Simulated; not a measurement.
Compare A (`[CH3][GeH]([CH3])[CH3]`) with its isomer B (`C[CH](C)[GeH3]`).

Isolated molecules relaxed with PBE0-D4/def2-TZVP; ΔE leaves out vibrations. CCSD(T)/CBS adds triple-zeta CCSD(T) − MP2 to the extrapolated MP2 energy (def2 sets, frozen cores). Functionals use def2-TZVPP. B3LYP here is the variant with VWN-RPA as its local correlation; programs differ in this. For Ge outer-core shells are correlated without core-valence functions, which leaves a few kJ/mol of doubt a bond. Scalar relativity is left out up to krypton.

A:

```xyz
14

C    -1.2670    1.2142    0.5954
Ge    0.3350    0.1121    0.3798
C     1.1759    0.4907   -1.3457
C    -0.1411   -1.7825    0.4870
H    -1.7444    1.0182    1.5569
H    -1.0158    2.2750    0.5466
H    -1.9859    0.9943   -0.1964
H     1.3346    0.4465    1.5130
H     0.4855    0.2627   -2.1603
H     2.0751   -0.1133   -1.4782
H     1.4557    1.5430   -1.4167
H    -0.6038   -2.0108    1.4486
H    -0.8481   -2.0396   -0.3043
H     0.7441   -2.4105    0.3743
```

B:

Z-matrix (Å, degrees):
```
C
C 1 1.523
H 1 1.093 2 112.1
H 1 1.095 2 110.8 3 120.3
H 1 1.094 2 111.2 3 -120.6
C 2 1.523 1 111.7 3 -177.9
Ge 2 1.969 1 110.8 3 58.1
H 2 1.096 1 108.8 3 -57.7
H 6 1.093 2 112.1 1 177.8
H 6 1.094 2 111.2 1 -61.6
H 6 1.095 2 110.8 1 57.5
H 7 1.541 2 110.7 1 -178.5
H 7 1.542 2 109.5 1 61.9
H 7 1.541 2 110.7 1 -57.7
```

(1) Which isomer does CCSD(T)/CBS put lower? Give the gap. (Best estimate.)

(2) Give E(B) − E(A) in kJ/mol with PBE0-D4, B2PLYP, B3LYP, BLYP-D4, B3LYP-D4, MP2/def2-TZVPP, CCSD/def2-TZVPP. (Best estimate.)

(3) Does the order hold for the free energy at 298.15 K (harmonic terms from PBE0-D4)? (Best estimate.)

Largest T1 diagnostic: 0.010.

## Answers

(1) The program gave: A, by 71.8 kJ/mol.

(2) The program gave: PBE0-D4 70.7, B2PLYP 76.0, B3LYP 74.1, BLYP-D4 70.0, B3LYP-D4 71.1, MP2/def2-TZVPP 80.1, CCSD/def2-TZVPP 75.7. None reverses the order clearly.

(3) The calculation gave: Yes: G(B) − G(A) = +69.6 kJ/mol.

At CCSD(T), def2-SVP lies −26.5 kJ/mol from the extrapolated value and def2-TZVPP +3.8 kJ/mol. In def2-TZVPP, CCSD(T) changes the Hartree–Fock value by +4.1 kJ/mol (the triples alone add −0.1 kJ/mol) and MP2 changes it by +8.6 kJ/mol.

Wall times of runs on species here (14 atoms): BLYP-D4/def2-TZVPP single point (2 runs), 1.9 to 5.5 s each on 2 to 4 threads; PBE0-D4/def2-TZVPP single point (2 runs), 2.6 to 10 s each on 2 to 4 threads; B3LYP-D4/def2-TZVPP single point (2 runs), 4.1 to 15 s each on 2 to 4 threads; PBE0-D4/def2-TZVP relaxation (2 runs), 10 to 56 s each on 2 to 4 threads; CCSD(T)/def2-TZVPP single point (2 runs), 7 s to 2.8 min each on 2 to 4 threads, plus one NVIDIA H100 GPU for one of the runs; PBE0-D4/def2-TZVP vibrational analysis (2 runs), 2.5 to 12 min each on 2 to 4 threads. The processor was Intel Xeon Platinum 8488C (where recorded). Some hosts and some GPUs were shared, and the program was a development build.
